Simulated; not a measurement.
Hf+, 71 electrons, occupied as [Xe] 4f14 5d1 6s2.

Calculated with a radial shooting solver on a logarithmic mesh with Libxc functionals: scalar-relativistic Kohn-Sham, r2SCAN, spin-unpolarised, spherical densities, finite nucleus; meta-GGA in the generalised Kohn-Sham scheme; Fermi nuclear charge, rms radius 5.347 fm.

Energy parts (hartree):
total: -15077.5118
kinetic: 16515.9636
electron-nucleus: -37168.6554
Hartree: 5882.9747
exchange-correlation: -307.7946

Orbitals (lengths in bohr, moments of r in powers of bohr; <r^-3> diverges for s and p1/2; r(90%) holds 90 % of the orbital's charge):
orbital	occ.	eigenvalue (hartree)	<r^-3>	<r^4>	<r>	r(90%)
1s	2	-2402.077	-	6.631e-07	0.01899	0.0345
2s	2	-412.0129	-	0.0001008	0.08036	0.125
2p	6	-361.7351	17790	0.00007829	0.07173	0.117
3s	2	-94.49476	-	0.003720	0.2084	0.306
3p	6	-79.40083	3935	0.003982	0.2084	0.312
3d	10	-61.50505	509.7	0.003100	0.1890	0.293
4s	2	-19.51117	-	0.08908	0.4684	0.672
4p	6	-14.53795	896.2	0.1186	0.4976	0.723
4d	10	-8.07748	98.80	0.1800	0.5354	0.804
4f	14	-0.97388	15.55	0.9260	0.6742	1.14
5s	2	-2.87329	-	3.109	1.135	1.63
5p	6	-1.68799	119.8	6.316	1.330	1.95
5d	1	-0.38831	5.490	59.55	2.159	3.43
6s	2	-0.44013	-	182.1	3.140	4.54
6p	0	-0.24621	11.97	422.8	3.862	5.57

The highest occupied level is 5d at -10.566 eV. The electron density at the nucleus is 1.282e+06 e/bohr^3 (large components only). For comparison, the ionisation energy in NIST's Atomic Spectra Database is 14.61 eV (theoretical). In exact Kohn-Sham theory the highest level is minus the ionisation energy, but local and semilocal functionals leave it too shallow, through self-interaction and a potential that decays too fast; potentials with the right tail come closer. The density falls to 0.001 e/bohr^3 at r = 4.61 bohr.

Beside tabulated values, note that spin-unpolarised runs miss the spin-polarisation part of the exchange energy of open shells.

The calculation behind this took 0.25 s (wall time) on one thread (processor not recorded).
